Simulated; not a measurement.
Species: Bk III. Configuration: [Rn] 5f8 7p1 (not the ground configuration).

Calculated with a radial shooting solver on a logarithmic mesh with Libxc functionals: scalar-relativistic Kohn-Sham, BLYP, spin-unpolarised, spherical densities, finite nucleus; Fermi nuclear charge, rms radius 5.82 fm (estimated from 0.836 A^(1/3) + 0.57 fm).

Energy parts (eV):
part                       energy
total                  -872081.33
kinetic                1048801.36
electron-nucleus      -2226839.98
Hartree                 320116.37
exchange-correlation    -14159.08

Orbitals (lengths in bohr, moments of r in powers of bohr):
1s: occ. 2; eigenvalue (eV) -132090.7; <1/r> 135.3
2s: occ. 2; eigenvalue (eV) -25231.50; <1/r> 31.93
2p: occ. 6; eigenvalue (eV) -20565.27; <1/r> 25.86
3s: occ. 2; eigenvalue (eV) -6494.196; <1/r> 11.71
3p: occ. 6; eigenvalue (eV) -5214.563; <1/r> 10.02
3d: occ. 10; eigenvalue (eV) -4190.826; <1/r> 9.237
4s: occ. 2; eigenvalue (eV) -1720.556; <1/r> 5.128
4p: occ. 6; eigenvalue (eV) -1303.324; <1/r> 4.448
4d: occ. 10; eigenvalue (eV) -913.8184; <1/r> 4.016
4f: occ. 14; eigenvalue (eV) -512.4385; <1/r> 3.677
5s: occ. 2; eigenvalue (eV) -407.0737; <1/r> 2.356
5p: occ. 6; eigenvalue (eV) -274.5525; <1/r> 2.016
5d: occ. 10; eigenvalue (eV) -143.3665; <1/r> 1.689
5f: occ. 8; eigenvalue (eV) -24.5183; <1/r> 1.139
6s: occ. 2; eigenvalue (eV) -74.9743; <1/r> 1.008
6p: occ. 6; eigenvalue (eV) -43.3693; <1/r> 0.7912
7p: occ. 1; eigenvalue (eV) -12.0045; <1/r> 0.3040

The highest occupied level is 7p at -12.005 eV. The electron density at the nucleus is 1.055e+07 e/bohr^3 (large components only).

Cost: the run behind this took 0.19 s of wall time on one thread (processor not recorded).
